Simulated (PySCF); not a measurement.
C3H5ClOSi, SMILES Cl[Si@@H]1C=COC1.

Geometry optimised at r2SCAN-D4/def2-SVP. The structure was generated by enumeration; whether it is a known compound was not checked. The values are those of a single conformer.

Two levels are set side by side: TDDFT-PBE/def2-SVPD (PySCF) and TDDFT-CAM-B3LYP/def2-SVPD (PySCF). Vertical, same geometry. The lowest singlet is HOMO→LUMO 77 %, HOMO→LUMO+1 16 % with PBE and HOMO→LUMO 94 % with the other functional; states are paired by order. Differences are taken from unrounded values.

```tsv
quantity	TDDFT-CAM-B3LYP	TDDFT-PBE	TDDFT-PBE minus TDDFT-CAM-B3LYP
lowest singlet excitation (eV)	5.92	5.31	-0.61
lowest triplet excitation (TDA) (eV)	4.01	3.98	-0.03
first bright state (f over 0.05) (eV)	5.92	5.31	-0.61
its oscillator strength	0.16	0.09	-0.07
```

A lower first singlet is the usual sign of a functional without exact exchange. Differences between two approximate levels are no errors against the true value.

Rough cost on one machine, each run with all the roots and properties that it gave: TDDFT-CAM-B3LYP against TDDFT-PBE about 9 times.
